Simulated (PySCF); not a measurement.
Excitation energy of Pu by level of theory

Pu [Rn] 5f6 7s2 (7F) → Pu [Rn] 5f6 6d2 (high-spin determinant), as a difference of total energies. All numbers are calculated (PySCF 2.14, scalar relativity by spin-free X2C-1e, in cc-pVDZ-X2C (9s8p6d4f1g, 100 functions)). Correlated levels: valence: [Xe] 4f14 5d10 frozen; valence and next inner shell: [Kr] 4d10 4f14 frozen. The calculations carry no spin-orbit coupling.

| method | excitation energy (eV) |
| --- | --- |
| UHF | 3.358 |
| LDA | 4.002 |
| PBE | 3.667 |
| PBE0 | 3.553 |
| r2SCAN | 3.148 |
| MP2 (valence) | 4.150 |
| SCS-MP2 (valence) | 4.410 |
| MP2 (valence and next inner shell) | 4.204 |
| SCS-MP2 (valence and next inner shell) | 4.454 |

**Question.** How much does correlation contribute at MP2 (valence and next inner shell)?

**Answer.** 4.204 − (3.358) = 0.846 eV, measured against UHF.

A first-order spin-orbit estimate (lowest level to lowest level, LS coupling) adds -0.201 eV.

One determinant can mix LS terms or lose the atom's symmetry, so its energy needn't be that of a pure term.
